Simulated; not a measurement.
Species: Lv I. Configuration: [Rn] 5f14 6d9 7s2 7p4 6f1 (a chosen configuration; the ground configuration is not known).

Method: scalar-relativistic Kohn-Sham, B86b exchange with PBE correlation, spin-polarised, spherical densities, point nucleus; open shells are filled with parallel spins first (spin-orbit coupling, left out, can overturn this in heavy ions); computed with a radial shooting solver on a logarithmic mesh with Libxc functionals.

Energy parts (hartree):
part                        energy
total                  -51908.7650
kinetic                 73401.2024
electron-nucleus      -142650.2699
Hartree                 18077.5798
exchange-correlation     -737.2773

Orbitals (lengths in bohr, moments of r in powers of bohr):
orbital  occ.  eigenvalue (hartree)      <r^2>
1s up       1             -7889.078  0.0001203
1s down     1             -7889.077  0.0001203
2s up       1             -1638.438   0.001745
2s down     1             -1638.436   0.001745
2p up       3             -1180.166   0.001944
2p down     3             -1180.163   0.001944
3s up       1             -443.0836    0.01152
3s down     1             -443.0821    0.01152
3p up       3             -321.8465    0.01457
3p down     3             -321.8450    0.01457
3d up       5             -256.9993    0.01255
3d down     5             -256.9972    0.01255
4s up       1             -129.4768    0.05150
4s down     1             -129.4741    0.05150
4p up       3             -90.48312    0.06801
4p down     3             -90.48081    0.06801
4d up       5             -65.85619    0.07355
4d down     5             -65.85353    0.07355
4f up       7             -43.69783    0.06586
4f down     7             -43.69526    0.06586
5s up       1             -35.40169     0.1962
5s down     1             -35.39611     0.1962
5p up       3             -22.35577     0.2725
5p down     3             -22.35088     0.2725
5d up       5             -13.25607     0.3460
5d down     5             -13.25101     0.3459
5f up       7              -5.02214     0.4729
5f down     7              -5.01456     0.4720
6s up       1              -7.55095     0.7744
6s down     1              -7.53562     0.7731
6p up       3              -3.85854      1.223
6p down     3              -3.83343      1.220
6d up       5              -1.33428      2.167
6d down     4              -1.29950      2.147
6f up       1              -0.01746      283.4
7s up       1              -1.13056      3.962
7s down     1              -1.08432      3.931
7p up       3              -0.43848      8.261
7p down     1              -0.38793      8.534

The highest occupied level is 6f up at -0.475 eV. Summed over all electrons, <r^2> = 367.4 bohr^2, which gives a Langevin (diamagnetic) susceptibility term of -291 x 10^-6 cm^3/mol. The density falls to 0.001 e/bohr^3 at r = 4.55 bohr.

Empty levels of this run are not shown, since the potential may be unsettled where no density lies.

The run behind this took 4.3 s on one thread (processor not recorded).
